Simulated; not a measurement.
A basis-limit estimate, worked out

An elementary step of C2H7BO, closed shell (C₂H₇BO ([BH2][O][CH2][CH3]) → BH₃O ([BH2][OH]) + C₂H₄ (C=C); bonds formed: O2–H5; bonds broken: O2–C3, C4–H5). “Start” is the structure reached by relaxing down from the saddle towards the reactants; PBE0-D4/def2-TZVP structures. The saddle:

B1  (-1.290, 1.366, -1.079)
O2  (-0.541, 0.585, -0.315)
C3  (0.796, -0.956, -0.124)
C4  (0.786, -0.745, 1.254)
H5  (-0.059, 0.191, 0.879)
H6  (-1.962, 2.232, -0.574)
H7  (-1.297, 1.207, -2.276)
H8  (0.149, -1.686, -0.593)
H9  (1.540, -0.500, -0.764)
H10  (0.241, -1.442, 1.882)
H11  (1.638, -0.252, 1.710)
(Å)

Program: an electronic-structure code. Basis: def2-TZVPP and def2-QZVPP. Cores are frozen in the correlated methods.

Energies in eV:

| quantity | saddle | start |
| --- | --- | --- |
| Hartree–Fock, triple zeta (X = 3) | -4879.69520 | -4883.36636 |
| Hartree–Fock, quadruple zeta (X = 4) | -4879.93684 | -4883.61110 |
| MP2 correlation, X = 3 | -19.43393 | -18.83008 |
| MP2 correlation, X = 4 | -20.74237 | -20.12533 |
| CCSD(T) correlation, X = 3 | -21.24526 | -20.63753 |

(1) Work out the barrier at the basis limit: extrapolate Hartree–Fock as E(X) = E∞ + A exp(−7.88 √X) and the MP2 correlation as E(X) = E∞ + B X^−2.97 (the exponents that Neese and Valeev fitted for def2-TZVPP and QZVPP), then add CCSD(T) − MP2 in triple zeta.

No T1 diagnostic of these runs exceeds 0.024.

Results:

(1) Each step is linear, so take the differences first (saddle − start): Hartree–Fock 3.67116 (X = 3) and 3.67426 (X = 4); MP2 correlation -0.60385 and -0.61704; CCSD(T) correlation -0.60773.
Two points give E∞ = E(4) + w [E(4) − E(3)], with w = 1/(exp(7.88 (2 − √3)) − 1) = 0.1377 for Hartree–Fock and w = 1/((4/3)^2.97 − 1) = 0.7407 for the correlation.
Hartree–Fock: 3.67426 + 0.1377 × 0.00310 = 3.6747 eV.
MP2 correlation: -0.61704 + 0.7407 × (-0.01319) = -0.6268 eV.
CCSD(T) − MP2: -0.60773 − (-0.60385) = -0.0039 eV.
Sum: 3.6747 + (-0.6268) + (-0.0039) = 3.0440 eV, or 70.20 kcal/mol. Plain CCSD(T) in triple zeta gives 3.0634 eV, so the larger basis shifts the result by -0.0194 eV.

Labels in which every atom is bracketed show which atoms are joined, not bond orders.

For scale, one of the runs: CCSD(T)/def2-TZVPP, 222 basis functions (an equivalent command: `dft run in.yaml --threads 4`). The run took 68 s on 4 CPU threads (shared host), with 3.7 GiB of host memory at its peak.
